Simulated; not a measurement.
The numbers below are computed, except where a source is named.
Neutral rutherfordium, configuration [Hg] 5f14 6p5 6d2 7s2 6f1 (not the ground configuration).

Level of theory: Dirac Kohn-Sham, PBE, spin-unpolarised, spherical densities, point nucleus; open shells fill j = l - 1/2 first (a radial shooting solver on a logarithmic mesh with Libxc functionals).

Energy parts (hartree):
part                        energy
total                  -38777.7902
kinetic                 52041.8642
electron-nucleus      -104336.5301
Hartree                 14123.4044
exchange-correlation     -606.5287

Orbitals (lengths in bohr, moments of r in powers of bohr; r(max) is where P^2 peaks):
| orbital | occ. | eigenvalue (hartree) | r(max) |
|---|---|---|---|
| 1s1/2 | 2 | -5798.833 | 0.006307 |
| 2s1/2 | 2 | -1137.864 | 0.03963 |
| 2p1/2 | 2 | -1100.253 | 0.02710 |
| 2p3/2 | 4 | -835.2688 | 0.03777 |
| 3s1/2 | 2 | -298.1847 | 0.1130 |
| 3p1/2 | 2 | -281.3261 | 0.1038 |
| 3p3/2 | 4 | -218.3246 | 0.1247 |
| 3d3/2 | 4 | -193.4486 | 0.09488 |
| 3d5/2 | 6 | -181.7855 | 0.1002 |
| 4s1/2 | 2 | -81.47681 | 0.2505 |
| 4p1/2 | 2 | -73.66471 | 0.2456 |
| 4p3/2 | 4 | -56.26265 | 0.2846 |
| 4d3/2 | 4 | -44.44686 | 0.2708 |
| 4d5/2 | 6 | -41.44649 | 0.2813 |
| 4f5/2 | 6 | -25.88119 | 0.2330 |
| 4f7/2 | 8 | -25.02874 | 0.2374 |
| 5s1/2 | 2 | -19.53651 | 0.5055 |
| 5p1/2 | 2 | -16.25496 | 0.5145 |
| 5p3/2 | 4 | -11.59441 | 0.5906 |
| 5d3/2 | 4 | -6.92229 | 0.6198 |
| 5d5/2 | 6 | -6.24413 | 0.6429 |
| 6s1/2 | 2 | -3.15005 | 1.046 |
| 6p1/2 | 2 | -2.12994 | 1.123 |
| 6p3/2 | 3 | -1.36064 | 1.337 |
| 5f5/2 | 6 | -1.01193 | 0.7352 |
| 5f7/2 | 8 | -0.90146 | 0.7508 |
| 7s1/2 | 2 | -0.41195 | 2.609 |
| 6d3/2 | 2 | -0.33721 | 1.780 |
| 6d5/2 | 0 | -0.29261 | 1.898 |
| 6f5/2 | 1 | -0.01577 | 16.32 |
| 6f7/2 | 0 | -0.01576 | 16.32 |

The highest occupied level is 6f5/2 at -0.429 eV. The configuration is held as typed, so some empty levels lie below it. The density falls to 0.001 e/bohr^3 at r = 4.56 bohr.

Run time: the run behind this needed 0.29 s on one thread (processor not recorded).
